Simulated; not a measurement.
`C[SiH2]C(O)O` and `NC(O)O` differ in one atom or group.

PBE0-D4/def2-TZVP geometries, multiplicity 1. Each molecule was computed in one conformer, which needn't be the lowest.

```json
{"property": "HOMO–LUMO gap (PBE0/def2-TZVPP) / eV", "`C[SiH2]C(O)O`": "8.37"}
{"property": "HOMO energy (PBE0/def2-TZVPP) / eV", "`C[SiH2]C(O)O`": "-7.64"}
{"property": "size of the dipole moment (B3LYP/def2-TZVPP) / D", "`C[SiH2]C(O)O`": "0.60"}
{"property": "HOMO energy (PBE/def2-TZVPP) / eV", "`C[SiH2]C(O)O`": "-6.17"}
{"property": "HOMO–LUMO gap (ωB97M-V/def2-TZVPP) / eV", "`C[SiH2]C(O)O`": "12.22"}
{"property": "HOMO–LUMO gap (B3LYP/def2-TZVPP) / eV", "`C[SiH2]C(O)O`": "7.87"}
```

Give the same properties after the change, and the shifts. (Best estimate.)

The program gave:
| property | `NC(O)O` | shift |
| --- | --- | --- |
| HOMO–LUMO gap (PBE0/def2-TZVPP) / eV | 8.64 | 0.27 |
| HOMO energy (PBE0/def2-TZVPP) / eV | -7.58 | 0.06 |
| size of the dipole moment (B3LYP/def2-TZVPP) / D | 1.16 | 0.56 |
| HOMO energy (PBE/def2-TZVPP) / eV | -6.06 | 0.11 |
| HOMO–LUMO gap (ωB97M-V/def2-TZVPP) / eV | 12.47 | 0.25 |
| HOMO–LUMO gap (B3LYP/def2-TZVPP) / eV | 8.02 | 0.15 |

With PBE0 the HOMO rises by 0.06 eV and the LUMO rises by 0.34 eV, so the gap widens by about 0.28 eV. PBE moves the HOMO by 0.11 eV and ωB97M-V by -0.04 eV. Dipoles are sizes alone; their direction can turn.

B3LYP here is the variant with VWN-RPA as its local correlation; programs differ in this.

Positive LUMOs are unbound, so they and the gaps depend on the basis.

Wall times of runs on species here (9 to 13 atoms): PBE0-D4/def2-TZVPP single point (2 runs), 2.2 to 2.5 s each on 2 to 4 threads; B97M-V/def2-TZVPP single point, 7 s on 2 threads; wB97M-V/def2-TZVPP single point (2 runs), 8 s each on 2 to 4 threads; PBE0-D4/def2-TZVP relaxation (2 runs), 20 to 22 s each on 2 to 4 threads; PBE0-D4/def2-TZVP vibrational analysis, 80 s on 2 threads. They ran on Arm Neoverse V2 or Intel Xeon Platinum 8488C. The hosts were shared, and the program was a development build.
